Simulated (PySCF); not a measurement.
# The first ionisation energy along the 6p block

Calculated with PySCF 2.14 from differences of total energies of unrestricted determinants, without spin-orbit coupling. Values in eV. The last column holds reference values (NIST; (s) semi-empirical, (t) theoretical, else measured). Unmarked ones compare directly (S terms, centres of terms, or small fine structure); those marked * lie between the lowest fine-structure levels and include a spin-orbit shift.

```
                                                          element                                   configurations  CCSD (valence)  CCSD(T) (valence)    PBE0  r2SCAN  MP2 (valence and next inner shell)  SCS-MP2 (valence and next inner shell)  reference
Tl (def2-QZVPPD with the def2 core potential (60 electrons), ECP)      [Xe] 4f14 5d10 6s2 6p1 → [Xe] 4f14 5d10 6s2           5.242              5.258   5.442   5.505                               5.322                                   5.242      5.464
Bi (def2-QZVPPD with the def2 core potential (60 electrons), ECP)  [Xe] 4f14 5d10 6s2 6p3 → [Xe] 4f14 5d10 6s2 6p2           8.584              8.612   8.636   8.759                               8.764                                   8.581    7.286 *
Po (def2-QZVPPD with the def2 core potential (60 electrons), ECP)  [Xe] 4f14 5d10 6s2 6p4 → [Xe] 4f14 5d10 6s2 6p3           8.103              8.141   8.287   8.257                               8.118                                   8.138    8.418 *
At (def2-QZVPPD with the def2 core potential (60 electrons), ECP)  [Xe] 4f14 5d10 6s2 6p5 → [Xe] 4f14 5d10 6s2 6p4           9.815              9.861   9.958   9.923                               9.942                                   9.902    9.318 *
Rn (def2-QZVPPD with the def2 core potential (60 electrons), ECP)                    [Rn] → [Xe] 4f14 5d10 6s2 6p5          11.567             11.616  11.659  11.660                              11.810                                  11.702   10.748 *
```

**Question.** Fill in the row of Pb (def2-QZVPPD with the def2 core potential (60 electrons), ECP) ([Xe] 4f14 5d10 6s2 6p2 → [Xe] 4f14 5d10 6s2 6p1).

**Answer.** CCSD (valence) 6.877; CCSD(T) (valence) 6.898; PBE0 7.014; r2SCAN 7.094; MP2 (valence and next inner shell) 7.007; SCS-MP2 (valence and next inner shell) 6.878; reference 7.417 * (eV).

For Pb, Bi, Po, At a determinant mixes LS terms or the coupling is close to jj, so these rows are model values.

"Valence" correlates the outer s and p shells and, in groups 3 to 12 and the f block, the outer d or f shell, open or full, or the next shell where the ion has no valence electron left; the wider scheme adds the next inner shell.
